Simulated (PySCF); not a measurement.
MP2, SCS-MP2 and SOS-MP2 from spin components

System: isobutene (C4H8), singlet, at a GFN2-xTB geometry. Level: MP2/6-31G in PySCF. Sums are taken with unrounded values, so a last digit can differ.

PySCF was given this input:
```python
from pyscf import gto, scf, mp

mol = gto.Mole()
mol.atom = '''
    C    -0.00358310   -0.00726810    1.44953113
    C    -0.00031404   -0.00063701    0.12704302
    H    -0.00279626    0.90390212    2.02374365
    H    -0.00718605   -0.92415062    2.01456675
    C     0.00471228    1.26727735   -0.67219236
    H     0.00522655    2.14004904   -0.02485143
    H     0.88583506    1.30548006   -1.31233657
    H    -0.87305594    1.30972549   -1.31666310
    C    -0.00135772   -1.26047284   -0.68488177
    H    -0.00505058   -2.13969210   -0.04633590
    H    -0.87930414   -1.29223249   -1.32972503
    H     0.87958687   -1.29647792   -1.32539850
'''
mol.basis = '6-31g'
mol.verbose = 5
mol.build()

mf = scf.RHF(mol)
mf.kernel()

pt = mp.MP2(mf)
pt.kernel()
print('E(MP2) = %.10f' % pt.e_tot)
```

It gave an SCF energy of -156.051248 Eh, a same-spin correlation energy of -0.078502 Eh and an opposite-spin one of -0.287766 Eh.

Q: Work out the MP2, SCS-MP2 (6/5 and 1/3) and SOS-MP2 (1.3 and 0) correlation and total energies.

A: MP2: -0.287766 + (-0.078502) = -0.366268 Eh, total -156.417516 Eh, as the program printed. SCS-MP2: 1.2 × (-0.287766) + (-0.078502)/3 = -0.371486 Eh, total -156.422734 Eh. SOS-MP2: 1.3 × (-0.287766) = -0.374096 Eh, total -156.425343 Eh. Opposite spins carry 79 % of the MP2 correlation; same-spin pairs are already kept apart by exchange.
